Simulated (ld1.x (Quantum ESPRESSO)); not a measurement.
**Pu (Z = 94): excitation energies, all-electron against TM**

```json
{
 "Element": "Pu",
 "Generator": "ld1.x (Quantum ESPRESSO) 7.5",
 "Type": "norm-conserving Troullier–Martins (Kleinman–Bylander form)",
 "Functional": "PBE",
 "Relativity": "scalar-relativistic",
 "Frozen core": "[Xe] 4f14 5d10",
 "Valence charge": "16",
 "Reference configuration": "5f6 6s2 6p6 6d0 7s0 7p0 (charge +2)",
 "Partial waves": "6s (bound): rc 1.45 bohr; 6p (bound): rc 2.95 bohr; 5f (bound): rc 1.80 bohr; 6d (bound, empty): rc 2.25 bohr",
 "Local potential": "the d channel",
 "Core correction": "none"
}
```

Energies are relative to the spin-unpolarised reference configuration 5f6 6s2 6p6 6d0 7s0 7p0; without spin polarisation the order of configurations can differ from experiment.

Task: Give the all-electron excitation energy and the error of the potential for: 5f6 6s2 6p6 6d0 7s2 7p0; 5f6 6s2 6p6 6d0 7s1 7p0; 5f5 6s2 6p6 6d0 7s0 7p0; 5f6 6s2 6p6 6d0 7s1.5 7p0; 5f6 6s2 6p6 6d0 7s1 7p1; 5f5 6s2 6p6 6d1 7s2 7p0; 5f5 6s2 6p6 6d0 7s2 7p0.

Result:

| valence configuration | charge | ΔE all-electron (eV) | error AE − PS (meV) |
| --- | --- | --- | --- |
| 5f6 6s2 6p6 6d0 7s2 7p0 | 0 | -18.047 | +411 |
| 5f6 6s2 6p6 6d0 7s1 7p0 | +1 | -11.720 | +283 |
| 5f5 6s2 6p6 6d0 7s0 7p0 | +3 | 21.663 | +68 |
| 5f6 6s2 6p6 6d0 7s1.5 7p0 | +0.5 | -15.519 | +362 |
| 5f6 6s2 6p6 6d0 7s1 7p1 | 0 | -15.044 | +275 |
| 5f5 6s2 6p6 6d1 7s2 7p0 | 0 | -16.221 | +667 |
| 5f5 6s2 6p6 6d0 7s2 7p0 | +1 | -10.886 | +954 |

Levels in the configuration 5f6 6s2 6p6 6d0 7s1.5 7p0:

```tsv
level	all-electron (eV)	pseudo (eV)
5f	-4.904	-4.628
6s	-51.976	-51.711
6p	-25.352	-25.133
7s	-6.305	-6.424
```

Cost: the calculation behind this took 3 s on one thread (processor not recorded).
